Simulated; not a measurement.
Reactions of C$_{3}$H$_{7}$NSi (`[SiH3]N=C1CC1`).

Isolated molecules relaxed with PBE0-D4/def2-TZVP; ΔE leaves out vibrations. CCSD(T)/CBS adds triple-zeta CCSD(T) − MP2 to the extrapolated MP2 energy (def2 sets, frozen cores). This one scheme is used for every species, atoms too. DFT in def2-TZVPP. B3LYP here is the variant with VWN-RPA as its local correlation; programs differ in this. Open shells (•) are unrestricted, without spin–orbit coupling. Spin–orbit coupling would lower the free atoms: a little for C, Si. One conformer a species, not always the lowest.

```tsv
reaction	B2PLYP (kJ/mol)	B3LYP-D4 (kJ/mol)
`[SiH3]N=C1CC1` → `C[SiH2]C1C=N1`	41	47
`[SiH3]N=C1CC1` → `C=C[SiH]1CN1`	-16	-15
`[SiH3]N=C1CC1` + `BB1CO1` → `[SiH3]B1CO1` + `BN=C1CC1`	-80	-83
`[SiH3]N=C1CC1` → `C=C1[SiH2]N1C`	20	17
`[SiH3]N=C1CC1` → `C=C[SiH2]C=N`	-23	-25
`[SiH3]N=C1CC1` → `C#C[SiH2]CN`	4	12
`[SiH3]N=C1CC1` → 3 C• + 7 H• + N• + Si•	4522	4579
`[SiH3]N=C1CC1` + `BB[SiH2]C` → `C[SiH2]B[SiH3]` + `BN=C1CC1`	-58	-62
`[SiH3]N=C1CC1` → `NC1=C[SiH2]C1`	-80	-78
`[SiH3]N=C1CC1` → `CC[SiH2]C#N`	-171	-157
```

Q: Give the CCSD(T)/CBS values in the same order. (An estimate is asked.)

A: Computed: 31, -28, -75, 17, -32, -7, 4550, -56, -91, -176 kJ/mol.

Largest T1 diagnostic: 0.016, for `BB1CO1`.

Wall-clock times of runs on species here (8 to 13 atoms): PBE0-D4/def2-TZVPP single point (13 runs), 1.7 to 4.9 s each; PBE0-D4/def2-TZVP vibrational analysis (8 runs), 75 s to 4.4 min each. They ran on 2 to 4 threads of various Arm Neoverse and Intel Xeon processors (where recorded). Some hosts were shared, so the times are rough. The program was a development build.
